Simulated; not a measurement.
Isolated molecules relaxed with PBE0-D4/def2-TZVP; ΔE leaves out vibrations. CBS: MP2 limit from def2 TZ/QZ plus the TZ coupled-cluster correction, frozen cores. Functionals use def2-TZVPP. B3LYP here is the variant with VWN-RPA as its local correlation; programs differ in this. HSE06 is defined as in plane-wave codes. For Br, Se outer-core shells are correlated without core-valence functions, which leaves a few kJ/mol of doubt a bond. Scalar relativity is left out up to krypton. One conformer a species, not always the lowest.

Consider the ligand exchange at a Zn–Br bond: `[CH3][Zn][Br]` + `FC(F)(F)[SeH]` → `[CH3][Zn][Se]C(F)(F)F` + HBr.

`[CH3][Zn][Br]`:

```xyz
6

C    -0.033   -0.027    0.828
Zn    0.044    0.035   -1.099
Br    0.133    0.107   -3.344
H    -0.806   -0.725    1.153
H    -0.264    0.962    1.229
H     0.926   -0.353    1.234
```

`FC(F)(F)[SeH]`:

```xyz
6

F     0.027   -1.080   -1.334
C    -0.249   -0.261   -0.321
F    -0.986   -0.928    0.564
F    -0.996    0.738   -0.785
Se    1.449    0.361    0.434
H     0.756    1.171    1.443
```

`[CH3][Zn][Se]C(F)(F)F`:

Cartesian coordinates in Å:
```
C 2.316 0.648 0.427
Zn 0.800 -0.511 0.117
Se -0.976 -1.961 -0.254
C -2.255 -0.486 -0.406
F -3.031 -0.380 0.671
F -3.055 -0.649 -1.456
F -1.638 0.707 -0.558
H 2.445 0.831 1.496
H 3.231 0.196 0.037
H 2.161 1.605 -0.074
```

HBr:

```xyz
2

Br    0.135   -0.584    0.381
H    -0.135    0.584   -0.381
```

| level | ΔE (kJ/mol) | difference from CCSD(T)/CBS |
| --- | --- | --- |
| LDA (SPW92) | 35.2 | -3.8 |
| PBE-D4 | 36.0 | -3.0 |
| revPBE-D4 | 35.2 | -3.8 |
| BLYP-D4 | 36.4 | -2.6 |
| r2SCAN-D4 | 40.2 | 1.2 |
| PBE0-D4 | 39.6 | 0.6 |
| B3LYP-D4 | 39.6 | 0.6 |
| r2SCANh-D4 | 41.0 | 2.0 |
| HSE06-D4 | 39.8 | 0.8 |
| CAM-B3LYP-D4 | 41.4 | 2.4 |
| ωB97X-V | 41.6 | 2.6 |
| ωB97M-V | 39.4 | 0.4 |
| B2PLYP | 42.6 | 3.6 |
| PBE-QIDH | 42.4 | 3.4 |
| PBE | 39.1 | 0.1 |
| revPBE | 41.4 | 2.4 |
| BLYP | 42.5 | 3.5 |
| r2SCAN | 41.2 | 2.2 |
| PBE0 | 42.5 | 3.5 |
| B3LYP | 44.6 | 5.6 |
| r2SCANh | 42.2 | 3.2 |
| r2SCAN0 | 43.6 | 4.6 |
| HSE06 | 42.6 | 3.6 |
| BHLYP | 48.3 | 9.3 |
| CAM-B3LYP | 44.6 | 5.6 |
| LC-ωPBE | 42.5 | 3.5 |
| HF/def2-SVP | 49.9 | 10.9 |
| MP2/def2-SVP | 35.8 | -3.2 |
| CCSD/def2-SVP | 38.0 | -1.0 |
| CCSD(T)/def2-SVP | 35.8 | -3.2 |
| HF/def2-TZVPP | 57.3 | 18.3 |
| MP2/def2-TZVPP | 38.5 | -0.5 |
| CCSD/def2-TZVPP | 42.0 | 3.0 |
| CCSD(T)/def2-TZVPP | 39.3 | 0.3 |
| HF/def2-QZVPP | 58.0 | 19.0 |
| MP2/def2-QZVPP | 38.5 | -0.5 |
| SCS-MP2/def2-QZVPP | 41.3 | 2.3 |
| HF/CBS(def2) | 58.1 | 19.1 |
| MP2/CBS(def2) | 38.2 | -0.8 |
| CCSD/CBS(def2) | 41.8 | 2.8 |
| CCSD(T)/CBS | 39.0 | 0 |

Largest T1 diagnostic among the species: 0.013.

The D4 term adds −5.0 kJ/mol with B3LYP and −2.9 kJ/mol with PBE0; it sums over pairs of atoms, weighted by their polarisabilities, and B3LYP, whose exchange is more repulsive, gets the larger term. At CCSD(T), def2-SVP lies −3.2 kJ/mol from the extrapolated value and def2-TZVPP +0.3 kJ/mol. In def2-TZVPP, CCSD(T) changes the Hartree–Fock value by −18.1 kJ/mol (the triples alone add −2.8 kJ/mol) and MP2 by −18.9 kJ/mol.

Wall times of runs on species here (2 to 10 atoms): BLYP-D4/def2-TZVPP single point (4 runs), 0.44 to 6 s each on 2 to 4 threads; LC-wPBE/def2-TZVPP single point (3 runs), 0.55 to 11 s each on 2 to 4 threads; r2SCAN-D4/def2-TZVPP single point (4 runs), 1.1 to 14 s each on 2 to 4 threads; CCSD(T)/def2-QZVPP single point, 6.5 s on 2 threads; MP2/def2-QZVPP single point, 9.5 s on 4 threads; PBE0-D4/def2-TZVP vibrational analysis (4 runs), 3.5 s to 3.2 min each on 2 to 4 threads, plus one NVIDIA H100 GPU for one of the runs. They ran on various AMD EPYC and Arm Neoverse processors (where recorded). Some hosts and some GPUs were shared with other jobs. The program was a development build.
